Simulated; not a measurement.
Neutral holmium, 67 electrons, occupied as [Xe] 4f11 6s2 (the NIST ground configuration). All-electron calculation, scalar-relativistic Kohn-Sham, BLYP, spin-polarised, spherical densities, finite nucleus; open shells are filled with parallel spins first (spin-orbit coupling, left out, can overturn this in heavy ions); Fermi nuclear charge, rms radius 5.2022 fm. Program: a radial shooting solver on a logarithmic mesh with Libxc functionals.

Local quantities along the radius. ELF = 1/(1 + alpha^2) is the electron localisation function; alpha = (tau - tau_W)/tau_unif compares the Pauli kinetic energy density with that of the uniform gas (summed over spins); r v_xc is r times the local exchange-correlation potential of spin up (hartree bohr); 4 pi r^2 rho is in e/bohr. tau is taken from the large components.

| r (bohr) | ELF | alpha | r v_xc | 4 pi r^2 rho |
|---|---|---|---|---|
| 0.001393 | 0.999 | 0.02494 | -0.1425 | 8.451 |
| 0.001903 | 0.999 | 0.02712 | -0.1685 | 13.60 |
| 0.0026 | 0.999 | 0.03094 | -0.2026 | 21.33 |
| 0.003524 | 0.999 | 0.03727 | -0.2442 | 32.01 |
| 0.004814 | 0.998 | 0.04868 | -0.2953 | 46.36 |
| 0.006577 | 0.995 | 0.07020 | -0.3533 | 63.07 |
| 0.008985 | 0.987 | 0.1147 | -0.4138 | 78.95 |
| 0.01227 | 0.955 | 0.2179 | -0.4693 | 88.86 |
| 0.01677 | 0.815 | 0.4768 | -0.5115 | 88.74 |
| 0.02291 | 0.483 | 1.034 | -0.5389 | 81.74 |
| 0.0313 | 0.329 | 1.428 | -0.5767 | 81.35 |
| 0.04276 | 0.522 | 0.9578 | -0.7005 | 98.64 |
| 0.05795 | 0.732 | 0.6050 | -0.8424 | 118.5 |
| 0.07917 | 0.650 | 0.7345 | -0.9036 | 112.4 |
| 0.1082 | 0.353 | 1.352 | -0.9026 | 91.91 |
| 0.1478 | 0.521 | 0.9585 | -1.064 | 100.1 |
| 0.2019 | 0.738 | 0.5961 | -1.216 | 102.5 |
| 0.2758 | 0.402 | 1.218 | -1.110 | 62.36 |
| 0.3767 | 0.348 | 1.369 | -1.145 | 49.49 |
| 0.5147 | 0.715 | 0.6320 | -1.406 | 56.77 |
| 0.7031 | 0.549 | 0.9062 | -1.320 | 35.71 |
| 0.9529 | 0.332 | 1.419 | -1.166 | 17.92 |
| 1.302 | 0.528 | 0.9457 | -1.129 | 11.11 |
| 1.779 | 0.494 | 1.013 | -0.9763 | 5.305 |
| 2.43 | 0.152 | 2.358 | -0.7788 | 1.774 |
| 3.319 | 0.213 | 1.919 | -0.6854 | 0.8239 |
| 4.535 | 0.825 | 0.4609 | -0.6351 | 0.4626 |
| 6.195 | 0.953 | 0.2209 | -0.5124 | 0.1516 |
| 8.464 | 0.864 | 0.3962 | -0.3425 | 0.02193 |
| 11.56 | 0.119 | 2.726 | -0.2126 | 0.001156 |

On this mesh the ELF has minima near r = 0.031, 0.11, 0.32, 0.95, 2.9 bohr, which separate the shells, and maxima near 0.068 (0.73), 0.20 (0.74), 0.51 (0.71), 1.5 (0.57), 6.2 (0.95).

Timing: the run behind this took 0.27 s of wall time on one thread (processor not recorded).
